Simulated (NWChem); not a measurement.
Species: InH5O2; SMILES of its parts O.[InH2][OH]

```xyz
8

In     0.3348     0.4825     0.0443
H      0.6278     1.0827    -1.5540
H      1.0136     0.7413     1.6159
O     -1.5982    -0.3652     0.2736
H     -2.1870    -0.1744    -0.4807
O      0.3637    -1.8834    -0.1267
H     -0.6305    -1.6328     0.0243
H      0.6456    -2.3124     0.7043
```
Atoms are numbered in this order, from 1.

Level: PBE-D3(BJ)/def2-SVP with def2 effective core potentials on In (NWChem), optimised geometry, unscaled harmonic frequencies. def2 effective core potentials on In; no spin-orbit coupling.

Problem. List the harmonic frequencies with IR intensities, and the thermochemistry.

Solution. 
```json
[
 {"frequency (cm⁻¹)": "239", "IR intensity (km/mol)": "0.7"},
 {"frequency (cm⁻¹)": "262", "IR intensity (km/mol)": "39.4"},
 {"frequency (cm⁻¹)": "295", "IR intensity (km/mol)": "26.2"},
 {"frequency (cm⁻¹)": "368", "IR intensity (km/mol)": "116.0"},
 {"frequency (cm⁻¹)": "372", "IR intensity (km/mol)": "35.8"},
 {"frequency (cm⁻¹)": "475", "IR intensity (km/mol)": "116.4"},
 {"frequency (cm⁻¹)": "524", "IR intensity (km/mol)": "41.9"},
 {"frequency (cm⁻¹)": "547", "IR intensity (km/mol)": "65.4"},
 {"frequency (cm⁻¹)": "571", "IR intensity (km/mol)": "73.8"},
 {"frequency (cm⁻¹)": "620", "IR intensity (km/mol)": "94.5"},
 {"frequency (cm⁻¹)": "728", "IR intensity (km/mol)": "83.3"},
 {"frequency (cm⁻¹)": "1115", "IR intensity (km/mol)": "292.7"},
 {"frequency (cm⁻¹)": "1588", "IR intensity (km/mol)": "36.1"},
 {"frequency (cm⁻¹)": "1750", "IR intensity (km/mol)": "50.5"},
 {"frequency (cm⁻¹)": "1771", "IR intensity (km/mol)": "256.9"},
 {"frequency (cm⁻¹)": "2696", "IR intensity (km/mol)": "564.5"},
 {"frequency (cm⁻¹)": "3718", "IR intensity (km/mol)": "59.3"},
 {"frequency (cm⁻¹)": "3722", "IR intensity (km/mol)": "29.5"}
]
```

```
Quantity                                                                            Value
-----------------------------------------------------------------------  ----------------
zero-point energy                                                           30.5 kcal/mol
thermal correction to the enthalpy at 298.15 K (with zero-point energy)     34.9 kcal/mol
heat capacity Cv                                                         21.1 cal/(mol K)
entropy at 298.15 K and 1 atm (symmetry number 1)                        76.5 cal/(mol K)
```

Rigid rotor and harmonic oscillator.
